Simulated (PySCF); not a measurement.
Compound: C₃H₅N₃Si.
SMILES: `[SiH3]c1cnncn1`

Computed with PBE0-D3(BJ)/def2-SVP geometry optimisation, gas phase in PySCF.

Take the most abundant isotopes and a rigid rotor. 

Task: Give the principal moments of inertia and the rotational constants in GHz.

Result: Ia = 84.45, Ib = 327.47, Ic = 405.99 u·Å²; 505379 MHz·u·Å²/I gives 5985, 1543 and 1245 MHz, that is A = 5.9846, B = 1.5433, C = 1.2448 GHz.

Task: Classify the top.

Result: An asymmetric top: κ = (2 × 1543 − 5985 − 1245)/(5985 − 1245) = -0.87.

Task: What does the inertial defect say?

Result: Not planar: Δ = Ic − Ia − Ib = -5.92 u·Å². For a rigid frame Δ = −2 Σ m c², so Σ m c² = 2.96 u·Å² lies off the ab plane, practically all of it from hydrogen. The atom farthest from that plane is 1.21 Å away.

Task: Give the other two planar moments, Paa and Pbb, and the rms extents of the mass along the axes.

Result: Paa = Σ m a² = (Ib + Ic − Ia)/2 = 324.51 and Pbb = Σ m b² = (Ia + Ic − Ib)/2 = 81.49 u·Å². With the mass M = 111.03 u, the rms extents √(P/M) along a, b and c are 1.71, 0.86, 0.16 Å.

Task: Where do the levels up to J = 4 lie, in MHz?

Result: Above 0(0,0):
J = 1: 1(0,1) 2788, 1(1,1) 7229, 1(1,0) 7528
J = 2: 2(0,2) 8350, 2(1,2) 12507, 2(1,1) 13402, 2(2,1) 26726, 2(2,0) 26741
J = 3: 3(0,3) 16656, 3(1,3) 20415, 3(1,2) 22205, 3(2,2) 35091, 3(2,1) 35163, 3(3,1) 58052, 3(3,0) 58053
J = 4: 4(0,4) 27665, 4(1,4) 30942, 4(1,3) 33924, 4(2,3) 46232, 4(2,2) 46448, 4(3,2) 69232, 4(3,1) 69236, 4(4,1) 101341, 4(4,0) 101341

Task: Which lines would a microwave search look for?

Result: The dipole components are |μa| = 2.62 D, |μb| = 0.10 D, |μc| = 0.00 D; the mirror of this Cs structure is the ab plane, so μc vanishes by symmetry and there are no c-type lines. The squared components, which scale the intensities, stand as 1.00 : 0.00 (a : b). Some of the stronger lines:

```json
{"type": "a", "branch": "Q", "J(Ka,Kc)": "2(1,1) ← 2(1,2)", "MHz": "895", "lower level (cm⁻¹)": "0.417"}
{"type": "a", "branch": "Q", "J(Ka,Kc)": "3(1,2) ← 3(1,3)", "MHz": "1790", "lower level (cm⁻¹)": "0.681"}
{"type": "a", "branch": "R", "J(Ka,Kc)": "1(0,1) ← 0(0,0)", "MHz": "2788", "lower level (cm⁻¹)": "0.000"}
{"type": "a", "branch": "Q", "J(Ka,Kc)": "4(1,3) ← 4(1,4)", "MHz": "2982", "lower level (cm⁻¹)": "1.032"}
{"type": "a", "branch": "R", "J(Ka,Kc)": "2(1,2) ← 1(1,1)", "MHz": "5278", "lower level (cm⁻¹)": "0.241"}
{"type": "b", "branch": "Q", "J(Ka,Kc)": "3(1,2) ← 3(0,3)", "MHz": "5549", "lower level (cm⁻¹)": "0.556"}
{"type": "a", "branch": "R", "J(Ka,Kc)": "2(0,2) ← 1(0,1)", "MHz": "5562", "lower level (cm⁻¹)": "0.093"}
{"type": "a", "branch": "R", "J(Ka,Kc)": "2(1,1) ← 1(1,0)", "MHz": "5875", "lower level (cm⁻¹)": "0.251"}
{"type": "a", "branch": "R", "J(Ka,Kc)": "3(1,3) ← 2(1,2)", "MHz": "7908", "lower level (cm⁻¹)": "0.417"}
{"type": "a", "branch": "R", "J(Ka,Kc)": "3(0,3) ← 2(0,2)", "MHz": "8306", "lower level (cm⁻¹)": "0.279"}
{"type": "a", "branch": "R", "J(Ka,Kc)": "3(2,2) ← 2(2,1)", "MHz": "8364", "lower level (cm⁻¹)": "0.891"}
{"type": "a", "branch": "R", "J(Ka,Kc)": "3(2,1) ← 2(2,0)", "MHz": "8422", "lower level (cm⁻¹)": "0.892"}
{"type": "a", "branch": "R", "J(Ka,Kc)": "3(1,2) ← 2(1,1)", "MHz": "8803", "lower level (cm⁻¹)": "0.447"}
{"type": "a", "branch": "R", "J(Ka,Kc)": "4(1,4) ← 3(1,3)", "MHz": "10528", "lower level (cm⁻¹)": "0.681"}
{"type": "a", "branch": "R", "J(Ka,Kc)": "4(0,4) ← 3(0,3)", "MHz": "11009", "lower level (cm⁻¹)": "0.556"}
{"type": "a", "branch": "R", "J(Ka,Kc)": "4(2,3) ← 3(2,2)", "MHz": "11141", "lower level (cm⁻¹)": "1.170"}
{"type": "a", "branch": "R", "J(Ka,Kc)": "4(3,2) ← 3(3,1)", "MHz": "11180", "lower level (cm⁻¹)": "1.936"}
{"type": "a", "branch": "R", "J(Ka,Kc)": "4(3,1) ← 3(3,0)", "MHz": "11183", "lower level (cm⁻¹)": "1.936"}
{"type": "a", "branch": "R", "J(Ka,Kc)": "4(2,2) ← 3(2,1)", "MHz": "11284", "lower level (cm⁻¹)": "1.173"}
{"type": "a", "branch": "R", "J(Ka,Kc)": "4(1,3) ← 3(1,2)", "MHz": "11719", "lower level (cm⁻¹)": "0.741"}
{"type": "b", "branch": "R", "J(Ka,Kc)": "3(1,3) ← 2(0,2)", "MHz": "12065", "lower level (cm⁻¹)": "0.279"}
{"type": "b", "branch": "Q", "J(Ka,Kc)": "2(2,1) ← 2(1,2)", "MHz": "14219", "lower level (cm⁻¹)": "0.417"}
{"type": "b", "branch": "R", "J(Ka,Kc)": "4(1,4) ← 3(0,3)", "MHz": "14286", "lower level (cm⁻¹)": "0.556"}
{"type": "b", "branch": "Q", "J(Ka,Kc)": "4(3,1) ← 4(2,2)", "MHz": "22788", "lower level (cm⁻¹)": "1.549"}
{"type": "b", "branch": "R", "J(Ka,Kc)": "3(3,1) ← 2(2,0)", "MHz": "31311", "lower level (cm⁻¹)": "0.892"}
```

Task: Estimate the classical rotational partition function at 25 K, 200 K and 500 K.

Result: Point group Cs, symmetry number σ = 1; q = (√π/σ)·√((kT/h)³/(ABC)), k/h = 20836.6 MHz/K: 6210 at 25 K, 141000 at 200 K, 556000 at 500 K.

No frequency check. Zero-point vibration and centrifugal distortion are left out. A rigid rotor knows nothing of internal rotation, which can split or shift real lines. Quadrupole hyperfine structure (14N) is left out.

Hardware: an Arm Neoverse N1 with one thread, shared host. Cost: 65 s of wall time, 0.54 GiB resident at most. This is the geometry optimisation.
